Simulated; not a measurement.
`O[SiH](F)[TeH]` + `O[SiH2]C[Si](O)(O)O` → `O[SiH2]C[SiH](O)F` + `O[Si](O)(O)[TeH]`  (redistribution)

Gas-phase electronic energies from the program, PBE0-D4/def2-TZVP geometries. CCSD(T)/CBS is the MP2 limit (def2-TZVPP, def2-QZVPP) plus CCSD(T) − MP2 in def2-TZVPP, frozen cores. Functionals use def2-TZVPP. B3LYP here is the variant with VWN-RPA as its local correlation; programs differ in this. Elements past krypton have def2 core potentials. For Te outer-core shells are correlated without core-valence functions, which leaves a few kJ/mol of doubt a bond. Each species was taken in one conformer, which may not be the lowest.

`O[SiH](F)[TeH]`:

```xyz
7

O    -0.612   -1.404    0.846
Si   -0.509   -0.081   -0.096
F    -0.882    1.250    0.699
Te    1.834    0.184   -0.896
H     0.041   -1.519    1.540
H    -1.517   -0.259   -1.155
H     1.645    1.829   -0.938
```

`O[SiH2]C[Si](O)(O)O`:

Cartesian coordinates in Å:
```
O -0.241 2.340 0.946
Si 0.564 1.822 -0.386
C -0.242 0.282 -1.080
Si -0.265 -1.108 0.136
O -1.204 -2.390 -0.244
O 1.235 -1.734 0.362
O -0.891 -0.431 1.504
H -0.594 1.617 1.481
H 0.573 2.942 -1.359
H 1.985 1.472 -0.067
H 0.294 -0.038 -1.980
H -1.269 0.525 -1.372
H -0.757 -3.154 -0.611
H 1.962 -1.118 0.462
H -1.151 -1.028 2.208
```

`O[SiH2]C[SiH](O)F`:

Cartesian coordinates in Å:
```
O 0.092 -1.365 1.285
Si -0.748 0.074 1.284
C 0.057 1.108 -0.032
Si 0.461 0.177 -1.592
O 1.378 -1.127 -1.269
F -0.939 -0.250 -2.242
H -0.180 -2.045 1.903
H -0.657 0.705 2.629
H -2.182 -0.171 0.981
H 0.989 1.525 0.365
H -0.602 1.950 -0.271
H 1.172 0.980 -2.607
H 1.160 -1.562 -0.434
```

`O[Si](O)(O)[TeH]`:

```xyz
9

O     1.399   -0.902    0.112
Si   -0.035   -0.127    0.147
O    -1.127   -1.172    0.774
O     0.199    1.222    1.029
Te   -0.931    0.547   -2.074
H     1.447   -1.733   -0.363
H    -2.021   -0.848    0.899
H     0.935    1.202    1.646
H     0.134    1.812   -2.170
```

Is it downhill or uphill in electronic energy at CCSD(T)/CBS, and by how much? (An estimate is asked.)

Computed: Nearly level: ΔE = 0.0 kcal/mol.

What do these levels give: PBE-D4, PBE0-D4, B3LYP-D4, ωB97X-V, B2PLYP, r2SCAN, PBE0, HF/def2-TZVPP, MP2/def2-QZVPP, SCS-MP2/def2-QZVPP, HF/CBS(def2), CCSD/CBS(def2)? (Best estimate.)

Computed: PBE-D4 0.5, PBE0-D4 0.3, B3LYP-D4 0.1, ωB97X-V 0.1, B2PLYP 0.0, r2SCAN 0.4, PBE0 0.3, HF/def2-TZVPP -0.5, MP2/def2-QZVPP -0.2, SCS-MP2/def2-QZVPP -0.2, HF/CBS(def2) -0.4, CCSD/CBS(def2) -0.1 kcal/mol.

Largest T1 diagnostic among the species: 0.012.

Wall-clock times of runs on species here (7 to 15 atoms): PBE-D4/def2-TZVPP single point (4 runs), 2.7 to 7 s each on 2 threads, plus one NVIDIA H100 GPU for 2 of the runs; PBE0-D4/def2-TZVPP single point (4 runs), 3.2 to 10 s each on 2 threads, plus one NVIDIA H100 GPU for 2 of the runs; wB97X-V/def2-TZVPP single point (4 runs), 6 to 11 s each on 2 threads, plus one NVIDIA H100 GPU for 2 of the runs; MP2/def2-QZVPP single point (4 runs), 6 to 18 s each on 2 threads, plus one NVIDIA H100 GPU for 3 of the runs; PBE0-D4/def2-TZVP relaxation (4 runs), 23 to 43 s each on 2 threads, plus one NVIDIA H100 GPU for 3 of the runs; PBE0-D4/def2-TZVP vibrational analysis, 1.7 min on 2 threads. They ran on AMD EPYC 7R13 or Arm Neoverse V2. The hosts and some GPUs were shared, so the times are rough. The program was a development build.
